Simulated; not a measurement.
Species: the iodine ion I3+. Configuration: [Kr] 4d10 5s2 5p2 (the NIST ground configuration).

Method: scalar-relativistic Kohn-Sham, PBE, spin-polarised, spherical densities, finite nucleus; open shells are filled with parallel spins first (spin-orbit coupling, left out, can overturn this in heavy ions); Fermi nuclear charge, rms radius 4.75 fm; computed with a radial shooting solver on a logarithmic mesh with Libxc functionals.

Energy parts (hartree):
total: -7113.98403
kinetic: 7466.90982
electron-nucleus: -17154.18273
Hartree: 2753.34519
exchange-correlation: -180.05632

Orbitals (lengths in bohr, moments of r in powers of bohr; r(90%) holds 90 % of the orbital's charge):
[
 {"orbital": "1s up", "occ.": "1", "eigenvalue (hartree)": "-1213.291", "r(90%)": "0.0490", "<1/r>": "56.83", "<r>": "0.02722"},
 {"orbital": "1s down", "occ.": "1", "eigenvalue (hartree)": "-1213.288", "r(90%)": "0.0490", "<1/r>": "56.83", "<r>": "0.02722"},
 {"orbital": "2s up", "occ.": "1", "eigenvalue (hartree)": "-188.4730", "r(90%)": "0.181", "<1/r>": "13.02", "<r>": "0.1172"},
 {"orbital": "2s down", "occ.": "1", "eigenvalue (hartree)": "-188.4717", "r(90%)": "0.181", "<1/r>": "13.02", "<r>": "0.1172"},
 {"orbital": "2p up", "occ.": "3", "eigenvalue (hartree)": "-169.2921", "r(90%)": "0.167", "<1/r>": "12.46", "<r>": "0.1025"},
 {"orbital": "2p down", "occ.": "3", "eigenvalue (hartree)": "-169.2896", "r(90%)": "0.167", "<1/r>": "12.46", "<r>": "0.1025"},
 {"orbital": "3s up", "occ.": "1", "eigenvalue (hartree)": "-38.99321", "r(90%)": "0.461", "<1/r>": "4.668", "<r>": "0.3141"},
 {"orbital": "3s down", "occ.": "1", "eigenvalue (hartree)": "-38.99051", "r(90%)": "0.461", "<1/r>": "4.668", "<r>": "0.3141"},
 {"orbital": "3p up", "occ.": "3", "eigenvalue (hartree)": "-32.77654", "r(90%)": "0.468", "<1/r>": "4.438", "<r>": "0.3121"},
 {"orbital": "3p down", "occ.": "3", "eigenvalue (hartree)": "-32.77345", "r(90%)": "0.468", "<1/r>": "4.438", "<r>": "0.3121"},
 {"orbital": "3d up", "occ.": "5", "eigenvalue (hartree)": "-23.46489", "r(90%)": "0.453", "<1/r>": "4.200", "<r>": "0.2886"},
 {"orbital": "3d down", "occ.": "5", "eigenvalue (hartree)": "-23.46196", "r(90%)": "0.453", "<1/r>": "4.200", "<r>": "0.2886"},
 {"orbital": "4s up", "occ.": "1", "eigenvalue (hartree)": "-7.82339", "r(90%)": "1.07", "<1/r>": "1.887", "<r>": "0.7397"},
 {"orbital": "4s down", "occ.": "1", "eigenvalue (hartree)": "-7.81669", "r(90%)": "1.07", "<1/r>": "1.887", "<r>": "0.7395"},
 {"orbital": "4p up", "occ.": "3", "eigenvalue (hartree)": "-5.87412", "r(90%)": "1.16", "<1/r>": "1.728", "<r>": "0.7914"},
 {"orbital": "4p down", "occ.": "3", "eigenvalue (hartree)": "-5.86693", "r(90%)": "1.16", "<1/r>": "1.729", "<r>": "0.7908"},
 {"orbital": "4d up", "occ.": "5", "eigenvalue (hartree)": "-3.03025", "r(90%)": "1.40", "<1/r>": "1.445", "<r>": "0.9177"},
 {"orbital": "4d down", "occ.": "5", "eigenvalue (hartree)": "-3.01825", "r(90%)": "1.39", "<1/r>": "1.450", "<r>": "0.9133"},
 {"orbital": "4f up", "occ.": "0", "eigenvalue (hartree)": "-0.50769", "r(90%)": "4.22", "<1/r>": "0.5536", "<r>": "2.491"},
 {"orbital": "5s up", "occ.": "1", "eigenvalue (hartree)": "-1.73758", "r(90%)": "2.62", "<1/r>": "0.7110", "<r>": "1.832"},
 {"orbital": "5s down", "occ.": "1", "eigenvalue (hartree)": "-1.66753", "r(90%)": "2.62", "<1/r>": "0.7170", "<r>": "1.825"},
 {"orbital": "5p up", "occ.": "2", "eigenvalue (hartree)": "-1.29169", "r(90%)": "3.04", "<1/r>": "0.6108", "<r>": "2.107"},
 {"orbital": "5p down", "occ.": "0", "eigenvalue (hartree)": "-1.21814", "r(90%)": "3.07", "<1/r>": "0.6103", "<r>": "2.117"},
 {"orbital": "6s up", "occ.": "0", "eigenvalue (hartree)": "-0.65508", "r(90%)": "5.44", "<1/r>": "0.3345", "<r>": "3.885"}
]

The highest occupied level is 5p up at -35.149 eV. Summed over all electrons, <r^2> = 34.75 bohr^2, which gives a Langevin (diamagnetic) susceptibility term of -27.5 x 10^-6 cm^3/mol. Spin moment in Bohr magnetons: 2.

The run behind this took 0.24 s on one thread (processor not recorded).
